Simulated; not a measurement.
Values are calculated unless marked as measured or tabulated.
Q: Spin polarisation of the 4d4 shell in Nb+. Start: [Kr] 4d(up 2, down 2); electrons of 4d are moved from spin down to spin up, other shells keep equal spins. Level of theory: non-relativistic Kohn-Sham, PBEsol, spin-polarised, spherical densities, point nucleus (a radial shooting solver on a logarithmic mesh with Libxc functionals). Estimate the energy gained and the exchange splitting at a moment of 4 Bohr magnetons.

A: At moment 4 the spin-polarisation energy is -2.575 eV and the 4d exchange splitting 2.648 eV, that is 0.662 eV per Bohr magneton; E = -I m^2/4 would give I = 0.644 eV.

Two timed runs behind this took 0.23 s of wall time each, on one thread (processor not recorded).
